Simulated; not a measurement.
Input file:

```yaml
crystal:
  periodic: [false, false, false]
  atoms:
    - { symbol: Zn, position_ang: [-1.7624, -0.3566, -0.5205] }
    - { symbol: H, position_ang: [-0.0929, -1.4893, -0.3399] }
    - { symbol: Cl, position_ang: [-0.8888, -2.724, -0.9288] }
    - { symbol: H, position_ang: [0.5148, -0.8142, 0.0343] }
    - { symbol: Si, position_ang: [0.4171, 1.0284, 0.3489] }
    - { symbol: H, position_ang: [-0.3597, 1.4435, 1.5109] }
    - { symbol: H, position_ang: [1.8316, 1.1108, 0.7805] }
    - { symbol: H, position_ang: [0.3404, 1.8015, -0.8854] }
basis:
  gaussian: { orbitals: def2-SVP }
hamiltonian:
  xc: blyp
  dispersion: d4
relax:
  f_tol: 0.15
  max_steps: 25
  restrain:
    - { distance: [0, 4], at: 2.33, k: 30.0 }
    - { distance: [3, 1], at: 0.62, k: 30.0 }
    - { distance: [0, 1], at: 2.83, k: 30.0 }
    - { distance: [3, 4], at: 2.72, k: 30.0 }
output:
  orbitals: {}
```

Command:

```bash
$ dft run input.yaml --threads 2 --pin off --max-ram 3072MiB --backend cpu --events-out ev --progress --plain --runs-dir out
```

Hardware: 2 threads of Arm Neoverse V1 (shared host).

Q: Roughly how long does this run take, and how much memory?

A: 29 s, with a peak of 0.13 GiB, for 15 ionic steps.
